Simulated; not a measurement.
Ligand exchange: CHBr3 + BH2I → CHBr2I + BH2Br

Species: CHBr3 (bromoform) `BrC(Br)Br`, singlet; BH2I `BI`, singlet; CHBr2I (dibromoiodomethane) `BrC(Br)I`, singlet; BH2Br `BBr`, singlet. The partners trade Br for I: C–Br and B–I bonds give way to C–I and B–Br.

Shapes, held fixed at every level: PBE0-D4/def2-TZVP. Programs: an electronic-structure code. The zero-point and thermal change to 298 K, harmonic and unscaled (PBE0-D4/def2-TZVP), is +0.4 kJ/mol.

```tsv
level	kind	ΔH(298 K) (kJ/mol)	less CCSD(T)/def2-TZVPP	core time (sum over the molecules)
HF/def2-TZVPP	Hartree–Fock	-22.0	+0.3	–
r2SCAN-D4/def2-TZVPP	meta-GGA	-21.2	+1.1	49 s
B3LYP-D4/def2-TZVPP	global hybrid	-24.0	-1.7	44 s
wB97M-V/def2-TZVPP	range-separated hybrid	-23.4	-1.1	1.9 min
B2PLYP/def2-TZVPP	double hybrid	-23.1	-0.8	52 s
CCSD(T)/def2-SVP	coupled cluster or CI	-23.1	-0.8	62 s
CCSD/def2-SVP	coupled cluster or CI	-23.2	-0.9	–
CCSD(T)/def2-TZVPP	coupled cluster or CI	-22.3	0.0	12 min
```

The highest level, CCSD(T)/def2-TZVPP, gives ΔH(298 K) = -22.3 kJ/mol; the levels span -24.0 to -21.2. The column of differences is taken from that level and isn't an error. No measured value is set beside it here. For atoms past krypton def2 sets carry core potentials with scalar relativity. Relativity is left out for Br. Outer-core shells of Br, I are correlated in most correlated rows, in sets that cover them unevenly. Core time is wall time times threads, on shared x86 and Arm servers, and rough.

Run times: 28 timed runs behind this (inputs of 4 to 5 atoms) took 0.45 s to 2.4 min of wall time each (median 4.3 s), on 2 to 4 threads of Arm Neoverse V1 or Arm Neoverse V2 (where recorded). Of these: CCSD(T)/def2-SVP single point (4 runs), 0.45 to 11 s each; PBE0-D4/def2-TZVP vibrational analysis (4 runs), 7.5 s to 1.9 min each. This isn't a like-for-like benchmark. Some hosts were shared, and the program was a development build.
